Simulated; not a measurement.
Members of the series SiXY, Y = chloro; each row names its spin state. Gas-phase values, no solvent. One relaxed conformer stands for each flexible species; it need not be the lowest. Strings in code marks are SMILES.

Quantity: adiabatic spin-state energy, in eV.

A: `O[Si]Cl`: multiplicity 3 minus multiplicity 1
B: `[SiH3][Si]Cl`: multiplicity 3 minus multiplicity 1
C: `[SiH]Cl`: multiplicity 3 minus multiplicity 1
D: `C=C[Si]Cl`: multiplicity 3 minus multiplicity 1
E: `Cl[Si]Cl`: multiplicity 3 minus multiplicity 1
F: `N[Si]Cl`: multiplicity 3 minus multiplicity 1

Rank these by adiabatic spin-state energy (lowest first), as r2SCAN0/cc-pVTZ // PBE0-D3(BJ)/def2-TZVP gives it.

B (0.60 eV), C (1.06 eV), D (1.19 eV), E (1.90 eV), F (2.06 eV), A (2.24 eV)
